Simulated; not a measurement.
Valence configurations of Rf II (all share [Rn]). Calculated with a radial shooting solver on a logarithmic mesh with Libxc functionals: Dirac Kohn-Sham, PBE, spin-unpolarised, spherical densities, finite nucleus; open shells are shared between the two j in proportion to 2j + 1; Fermi nuclear charge, rms radius 5.95 fm (estimated from 0.836 A^(1/3) + 0.57 fm). Energies are relative to 5f14 6d1 7s2; eigenvalues in eV.

5f14 6d1 7s2: E (eV) 0.000; e(5f5/2) -27.196; e(5f7/2) -24.209; e(6d3/2) -10.081; e(6d5/2) -8.972
5f14 6d2 7s1: E (eV) 3.163; e(5f5/2) -25.843; e(5f7/2) -22.860; e(6d3/2) -9.263; e(6d5/2) -8.223
5f14 7s2 7p1: E (eV) 3.378; e(5f5/2) -30.537; e(5f7/2) -27.544; e(7p1/2) -9.104
5f14 6d1 7s1 7p1: E (eV) 6.013; e(5f5/2) -28.977; e(5f7/2) -25.988; e(6d3/2) -11.458; e(6d5/2) -10.281; e(7p1/2) -8.674
5f13 6d2 7s2: E (eV) 18.112; e(5f5/2) -32.685; e(5f7/2) -29.580; e(6d3/2) -11.536; e(6d5/2) -10.222
5f13 6d3 7s1: E (eV) 20.674; e(5f5/2) -31.167; e(5f7/2) -28.066; e(6d3/2) -10.600; e(6d5/2) -9.362
5f13 6d1 7s2 7p1: E (eV) 22.584; e(5f5/2) -36.118; e(5f7/2) -33.007; e(6d3/2) -13.963; e(6d5/2) -12.507; e(7p1/2) -9.523
5f13 7s2 7p2: E (eV) 28.277; e(5f5/2) -39.631; e(5f7/2) -36.511; e(7p1/2) -10.810
5f12 6d1 7s2 7p2: E (eV) 52.772; e(5f5/2) -45.298; e(5f7/2) -42.060; e(6d3/2) -17.950; e(6d5/2) -16.155; e(7p1/2) -11.177
5f12 6d1 7p4: E (eV) 68.836; e(5f5/2) -48.482; e(5f7/2) -45.239; e(6d3/2) -20.407; e(6d5/2) -18.501; e(7p1/2) -12.629

NIST lists [Rn] 5f14 6d1 7s2 as the ground configuration; this level of theory agrees among the configurations tried. The energies are those of spherical spin-averaged densities, not of single terms.

Cost: 10 timed runs behind this needed 0.28 to 0.32 s of wall time each (median 0.29 s), on one thread (processor not recorded).
